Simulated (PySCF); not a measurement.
Method: PBE0/[Bk Stuttgart RSC 1997 with ECP60, H def2-TZVP], scalar-relativistic core potentials, density fitting, no spin–orbit coupling, PySCF. Open shells, if any, are unrestricted.

Q: What spin state, shape and geometry does isolated BkH₂ take (every ligand bound to Bk)?

A: Formally Bk is in oxidation state +2, with 9 electrons left for the f, d and s shells; the Mulliken f population is 8.10 and the spin on Bk 7.07. The lowest minimum found is a octet of C2v symmetry with Bk–H 1.974 Å (×2); H–Bk–H 110.5°. Its harmonic wavenumbers are 390 (a1), 1448 (b2), 1503 (a1) cm⁻¹ and its dipole moment is 4.08 D.

This need not be the most stable arrangement of these atoms. Open d and f shells are described by one determinant, and the ground state may have another occupation or spin. No spin–orbit coupling is included, which matters more the heavier the element.

Run time: the PySCF run behind this (3 atoms in its input) took 64 s of wall time on 2 threads of Intel Xeon 6975P-C (Granite Rapids). The host was shared with other jobs, which can slow a run.
